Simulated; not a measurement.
Values are calculated unless marked as measured or tabulated.
Np IV, 90 electrons, occupied as [Rn] 5f3 7p1 (not the ground configuration). Code: a radial shooting solver on a logarithmic mesh with Libxc functionals. Model: Dirac Kohn-Sham, BLYP, spin-unpolarised, spherical densities, finite nucleus; open shells fill j = l - 1/2 first; Fermi nuclear charge, rms radius 5.7436 fm.

Normalised radial functions P(r) = r R(r) (large component), r in bohr:

```
   r/bohr * 5d3/2, o 5d5/2, + 6s1/2 (the largest magnitude, 1.26, reaches the edge; | marks zero, & curves that meet)
 0.001928                             & +
 0.002655                             &  +
 0.003657                             &  +
 0.004996                             &  +
  0.00688                             &  +
 0.009474                             & +
  0.01305                             o&
  0.01797                            +|&
  0.02455                          +  | &
   0.0338                         +   |   &
  0.04655                          +  |     o*
  0.06411                             +        o*
  0.08758                             |    +     &
   0.1206                             |     +&
   0.1661                          *o+|
   0.2287               *o    +       |
    0.315                &        +   |
   0.4303                             |o *    +
   0.5926                             |          +        o *
   0.8161                         +   |                          &
    1.124         +                   |                 *o
    1.535         +                   |      *o
    2.114                   +         | &
    2.912                          +  &
     4.01                             &
    5.522                             &
    7.544                             &
    10.39                             &
```

5d3/2: eigenvalue -139.46 eV, 2 radial nodes at r = 0.151, 0.413 bohr, <r> = 0.844 bohr, 90 % of the charge inside 1.23 bohr. 5d5/2: eigenvalue -130.66 eV, 2 radial nodes at r = 0.156, 0.425 bohr, <r> = 0.872 bohr, 90 % of the charge inside 1.27 bohr. 6s1/2: eigenvalue -78.103 eV, 5 radial nodes at r = 0.0151, 0.0623, 0.160, 0.352, 0.763 bohr, <r> = 1.42 bohr, 90 % of the charge inside 2.00 bohr.

Timing: the calculation behind this needed 0.22 s on one thread (processor not recorded).
